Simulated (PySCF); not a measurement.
NMR data sheet: methyl phenylpropiolate

| Quantity | Value |
| --- | --- |
| Formula | C10H8O2 |
| SMILES | COC(=O)C#Cc1ccccc1 |
| Point group of the computed structure | Cs |
| Degrees of unsaturation | 7 |
| Carbon signals | 8 |
| Proton signals | 4 |

Molfile (atoms numbered from 1):
```
C10H8O2
     RDKit          3D

 20 20  0  0  0  0  0  0  0  0999 V2000
    4.7882    0.8978   -0.2318 C   0  0  0  0  0  0  0  0  0  0  0  0
    3.3731    0.8497   -0.3079 O   0  0  0  0  0  0  0  0  0  0  0  0
    2.8011   -0.2540    0.2011 C   0  0  0  0  0  0  0  0  0  0  0  0
    3.4097   -1.1682    0.6976 O   0  0  0  0  0  0  0  0  0  0  0  0
    1.3724   -0.2004    0.0759 C   0  0  0  0  0  0  0  0  0  0  0  0
    0.1670   -0.2361    0.0134 C   0  0  0  0  0  0  0  0  0  0  0  0
   -1.2410   -0.2387   -0.0815 C   0  0  0  0  0  0  0  0  0  0  0  0
   -1.9763   -1.3205    0.4072 C   0  0  0  0  0  0  0  0  0  0  0  0
   -3.3542   -1.3149    0.3075 C   0  0  0  0  0  0  0  0  0  0  0  0
   -4.0076   -0.2396   -0.2747 C   0  0  0  0  0  0  0  0  0  0  0  0
   -3.2807    0.8369   -0.7595 C   0  0  0  0  0  0  0  0  0  0  0  0
   -1.9028    0.8430   -0.6664 C   0  0  0  0  0  0  0  0  0  0  0  0
    5.1166    0.8498    0.8091 H   0  0  0  0  0  0  0  0  0  0  0  0
    5.0850    1.8418   -0.6814 H   0  0  0  0  0  0  0  0  0  0  0  0
    5.2290    0.0595   -0.7763 H   0  0  0  0  0  0  0  0  0  0  0  0
   -1.4584   -2.1533    0.8590 H   0  0  0  0  0  0  0  0  0  0  0  0
   -3.9232   -2.1519    0.6846 H   0  0  0  0  0  0  0  0  0  0  0  0
   -5.0847   -0.2400   -0.3512 H   0  0  0  0  0  0  0  0  0  0  0  0
   -3.7916    1.6742   -1.2117 H   0  0  0  0  0  0  0  0  0  0  0  0
   -1.3267    1.6757   -1.0415 H   0  0  0  0  0  0  0  0  0  0  0  0
  1  2  1  0
  2  3  1  0
  3  4  2  0
  3  5  1  0
  5  6  3  0
  6  7  1  0
  7  8  2  0
  8  9  1  0
  9 10  2  0
 10 11  1  0
 11 12  2  0
 12  7  1  0
  1 13  1  0
  1 14  1  0
  1 15  1  0
  8 16  1  0
  9 17  1  0
 10 18  1  0
 11 19  1  0
 12 20  1  0
M  END
```

PySCF 2.14.0 with density-fitted response routines calculation with shielding tensors at PBE0/pcSseg-1 (GIAO) and GFN2-xTB structure; no relativistic terms, fast rotation and ring inversion assumed for equivalent nuclei, in vacuum, a single conformation.

Scale: $^{1}$H (31.72 ppm), $^{13}$C (186.93 ppm) against TMS; $^{17}$O (336.08 ppm) vs H2O (reference shieldings calculated alike).

| carbon | δC, type | δH (multiplicity) | HMBC from (2–3 bonds) | span of the C tensor (ppm) |
| --- | --- | --- | --- | --- |
| C1 | 53.7, CH3 | 3.96 (s) | – | 75 |
| C3 | 161.4, C | – | H13/H14/H15 | 150 |
| C5 | 91.2, C | – | – | 204 |
| C6 | 93.1, C | – | H16/H20 | 245 |
| C7 | 124.8, C | – | H16/H20, H17/H19 | 211 |
| C8/C12 | 142.0, CH | 8.04 (d) | H16/H20, H18, H17/H19 | 234 |
| C9/C11 | 134.2, CH | 7.72 (m) | H16/H20, H18, H17/H19 | 237 |
| C10 | 136.7, CH | 7.75 (m) | H16/H20, H17/H19 | 240 |

Other nuclei:
```
atoms   nucleus            environment  δ (ppm)  σ (ppm)
   O4  $^{17}$O  ester carbonyl oxygen    457.8   -121.7
   O2  $^{17}$O    ester alkoxy oxygen    199.3    136.8
```

Carbon types of the structure: 4 × C, 5 × CH, 1 × CH3, which accounts for all hydrogens. δC 161.4: ester carbonyl carbon; lone-pair donation from the attached heteroatom keeps it upfield of a ketone carbonyl. δC 142.0, 136.7, 134.2: aromatic CH. δC 124.8: substituted aromatic carbon. δC 93.1, 91.2: alkyne carbon; the triple bond shields along its axis, which puts it between sp3 and sp2 carbons. δH 8.04, 7.75, 7.72: hydrogen on an aromatic CH; the ring current deshields protons in the ring plane.

Shifts are as computed. Against solution values, carbons near 30 ppm lie about +3 ppm off and those near 130 ppm about +5 ppm. Of 1211 compounds with measured shifts, 218 miss one by over three times the rms of a fit or turn the order of signals round; such compounds aren't used in these exercises. Unscaled 17O shifts of doubly bonded oxygen tend to come out too high, by tens of ppm or more. Experimental scales use liquid or dissolved standards, which lie at an offset from isolated H2O (liquid H2O: subtract about 36 ppm). Multiplicities follow the n + 1 count of equivalent neighbours, as no J values were calculated; m marks all less simple cases, F and P coupling included.

The PBE0/pcSseg-1 NMR shielding run behind this (20 atoms in its input) took 50 s of wall time on one thread of Arm Neoverse V1, with a peak memory of 1.1 GiB. The host was shared with other jobs, which can slow a run.
